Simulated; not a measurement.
Basis-set extrapolation for `CN(C)[Si]N` (PBE0-D4/def2-TZVP geometry, frozen core, the Gaussian-basis code of the program). Multiplicity 1, RHF reference.

|  | def2-TZVPP | def2-QZVPP |
| --- | --- | --- |
| HF | -478.328818 | -478.347308 |
| MP2 correlation | -0.884573 | -0.944567 |
| CCSD(T) correlation | -0.968599 | not run |

Energies in hartree. Use E(X) = E(∞) + A·exp(−7.88·√X) for Hartree–Fock and E(X) = E(∞) + B·X^(−2.97) for correlation, with X = 3 and 4, and add CCSD(T) minus MP2 of the smaller set to the MP2 limit.

Problem. What is the CCSD(T) energy at the basis-set limit?

Solution. HF limit: -478.347308 + (-0.018490) × 0.13774 = -478.34985. MP2 limit: -0.944567 + (-0.059994) × 0.74074 = -0.98901. Higher-order term: -0.968599 − (-0.884573) = -0.08403. Total: -479.42289 hartree, 3.41 eV below CCSD(T)/def2-TZVPP.

Wall times of runs on this molecule (13 atoms): PBE0-D4/def2-TZVPP single point, 4 s; CCSD(T)/def2-TZVPP single point, 4.5 min. They ran on 4 threads of Arm Neoverse V1. The hosts were shared with other jobs. The program was a development build.
